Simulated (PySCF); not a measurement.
Molecule: `COC[B@@H-]1OC=CC=[O+]1`, C5H9BO3.

Geometry (Å), atoms numbered from 1 in this order:
```xyz
18

C     2.340    0.606    0.841
O     1.055    0.259    0.405
C     1.041   -0.274   -0.919
B    -0.504   -0.611   -1.346
O    -1.280    0.712   -1.246
C    -1.844    1.018   -0.159
C    -2.023    0.154    0.913
C    -1.632   -1.165    0.722
O    -1.050   -1.603   -0.308
H     3.009   -0.264    0.846
H     2.239    0.990    1.856
H     2.783    1.381    0.200
H     1.489    0.459   -1.607
H     1.675   -1.172   -0.952
H    -0.649   -1.063   -2.428
H    -2.261    2.026   -0.118
H    -2.515    0.469    1.814
H    -1.881   -1.916    1.474
```

Frames of a GFN2-xTB Langevin trajectory at 200 K; GIAO PBE0/pcSseg-1 shieldings in PySCF 2.14.0 with density-fitted response routines, gas phase, non-relativistic; equivalent atoms averaged within each frame.

Referencing at the same level of theory: $^{13}$C (186.93 ppm) and $^{1}$H (31.72 ppm) vs TMS; $^{17}$O (336.08 ppm) against H2O; $^{11}$B (100.07 ppm) vs BF3·OEt2. The references are static minima.

**Question.** How do the shifts (ppm) fluctuate along the trajectory?

**Answer.** 
| time (fs) | C8 | C6 | C7 | C3 | C1 | O9 | O5 | O2 | B4 | H18 |
| --- | --- | --- | --- | --- | --- | --- | --- | --- | --- | --- |
| 250 | 190.9 | 186.5 | 108.6 | 83.4 | 61.8 | 271.0 | 269.9 | 25.1 | 1.5 | 8.06 |
| 425 | 180.6 | 192.0 | 106.7 | 79.4 | 65.2 | 251.7 | 300.4 | 11.6 | 4.5 | 8.00 |
| 625 | 189.1 | 186.8 | 104.0 | 76.1 | 66.0 | 269.1 | 301.3 | 6.0 | 4.6 | 8.22 |
| 800 | 192.3 | 194.0 | 114.3 | 81.5 | 62.7 | 270.5 | 271.6 | 39.5 | 2.3 | 8.50 |
| 1000 | 188.3 | 188.8 | 107.7 | 79.3 | 68.1 | 277.5 | 294.8 | 16.9 | 5.7 | 8.37 |
| mean of frames | 188.2 | 189.6 | 108.2 | 79.9 | 64.7 | 268.0 | 287.6 | 19.8 | 3.7 | 8.23 |
| standard deviation | 4.5 | 3.3 | 3.8 | 2.7 | 2.5 | 9.6 | 15.6 | 13.0 | 1.7 | 0.21 |

5 frames give an uncertainty of the mean of about the standard deviation over 2.2 at best, since frames this close in time may not be independent; classical motion lacks zero-point vibration, and the reference would need the same averaging.

Run times: 5 timed runs behind this (PBE0/pcSseg-1 NMR shielding; inputs of 18 atoms) took 37 to 46 s of wall time each (median 43 s), on one thread of Intel Xeon Platinum 8488C. The hosts were shared with other jobs.
